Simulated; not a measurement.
Neutral copernicium, configuration [Rn] 5f14 6d10 7s2 (a chosen configuration; the ground configuration is not known).

Method: scalar-relativistic Kohn-Sham, r2SCAN, spin-unpolarised, spherical densities, finite nucleus; meta-GGA in the generalised Kohn-Sham scheme; Fermi nuclear charge, rms radius 6.07 fm (estimated from 0.836 A^(1/3) + 0.57 fm); computed with a radial shooting solver on a logarithmic mesh with Libxc functionals.

Energy parts (eV):
total: -1276627.24
kinetic: 1689471.39
electron-nucleus: -3402566.85
Hartree: 455028.84
exchange-correlation: -18560.62

Orbitals (lengths in bohr, moments of r in powers of bohr; r(max) is where P^2 peaks):
\begin{tabular}{lrrr}
orbital & occ. & eigenvalue (eV) & r(max) \\ \hline
1s & 2 & -192337.6 & 0.005268 \\
2s & 2 & -39194.27 & 0.03428 \\
2p & 6 & -29445.89 & 0.03184 \\
3s & 2 & -10517.65 & 0.09929 \\
3p & 6 & -7911.747 & 0.1079 \\
3d & 10 & -6324.689 & 0.08954 \\
4s & 2 & -3007.414 & 0.2203 \\
4p & 6 & -2162.919 & 0.2465 \\
4d & 10 & -1556.566 & 0.2494 \\
4f & 14 & -994.3846 & 0.2105 \\
5s & 2 & -776.0288 & 0.4402 \\
5p & 6 & -497.3554 & 0.5037 \\
5d & 10 & -276.4032 & 0.5536 \\
5f & 14 & -73.6246 & 0.6118 \\
6s & 2 & -137.4405 & 0.8739 \\
6p & 6 & -62.5897 & 1.062 \\
6d & 10 & -8.4068 & 1.389 \\
7s & 2 & -9.6132 & 2.070 \\
\end{tabular}

The highest occupied level is 6d at -8.407 eV. The density falls to 0.001 e/bohr^3 at r = 4.27 bohr. Summed over all electrons, <r^2> = 77.53 bohr^2, which gives a Langevin (diamagnetic) susceptibility term of -61.4 x 10^-6 cm^3/mol. The electron density at the nucleus is 4.052e+07 e/bohr^3 (large components only).

Cost: the calculation behind this took 0.23 s of wall time on one thread (processor not recorded).
